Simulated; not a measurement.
The same path of ClF3H3O2Ta (10 atoms, charge 0, multiplicity 1) was run 3 times with different band settings. Lost on the way: F9–H10. Made: O2–H10.

These are results of RKS BLYP-D4/def2-SVP, not measurements.

Relaxed end points:

```xyz
10
Properties=species:S:1:pos:R:3
Ta -0.037 0.113 0.202
O 1.956 -0.214 0.341
H 2.325 -0.738 1.077
Cl -0.108 -0.189 2.582
F 0.293 0.573 -1.614
F -1.431 1.387 0.330
O -0.848 -1.543 -0.155
H -1.368 -2.271 0.226
F 1.253 2.039 0.569
H 1.975 1.345 0.527
```

```xyz
10
Properties=species:S:1:pos:R:3
Ta -0.258 0.510 0.354
O 1.898 -0.416 0.397
H 2.204 -0.412 1.331
Cl 0.001 -0.008 2.691
F 0.332 0.713 -1.457
F -1.929 1.369 0.333
O -0.846 -1.261 -0.003
H -0.722 -2.211 -0.159
F 0.794 2.082 0.705
H 2.535 0.134 -0.107
```

Common settings: climbing image yes; spring 5.0 eV/Å²; optimiser quadratic models (default); start path through a guess of the saddle point; iteration limit 60; end points relaxed.

| run | movable images | force threshold |
| --- | --- | --- |
| 1 | 9 | 0.05 eV/Å |
| 2 | 9 | 0.5 eV/Å |
| 3 | 2 | 0.05 eV/Å |

Problem. What does each run give, and how far can it be trusted?

Solution. Run 1: converged after 23 iterations, highest image 0.007 eV above the first end. The top lies less than 8 meV above the higher end, about what the thresholds resolve: that end is a shoulder or a very shallow well. A vibrational analysis at the climbing image gives one clearly imaginary mode, 242i cm⁻¹: a first-order saddle point.
Run 2: converged after 8 iterations, highest image 0.034 eV above the first end. The threshold of 0.5 eV/Å is loose, so the images may lie well off the minimum-energy path. The order of the stationary point at the top wasn't checked. Another band between the same ends, with other settings, climbed to 0.007 eV only, so this may not be the lowest route.
Run 3: converged after 25 iterations, highest image 0.007 eV above the first end. The top lies less than 8 meV above the higher end, about what the thresholds resolve: that end is a shoulder or a very shallow well. Another band between the same ends (9 images) ends at a top of the same energy, where a vibrational analysis finds 1 clearly imaginary mode. So few images can step over the top or miss a turn of the path.
The orbitals stay closed-shell, which can raise the energy where a bond breaks towards radicals; this wasn't checked here.

Wall times: BLYP-D4/def2-SVP relaxation (2 runs, 10 atoms), 29 to 53 s each; BLYP-D4/def2-SVP vibrational analysis, 69 s; BLYP-D4/def2-SVP path search (3 runs, 10 atoms), 95 s to 6.3 min each. They ran on 4 threads of Arm Neoverse V2. Launch command: `dft run input.yaml --threads 4 --pin off --max-ram 5120MiB --backend cpu --events-out ev --progress --plain --runs-dir out`. This isn't a like-for-like benchmark. The hosts were shared, so the times are rough. The program was a development build.
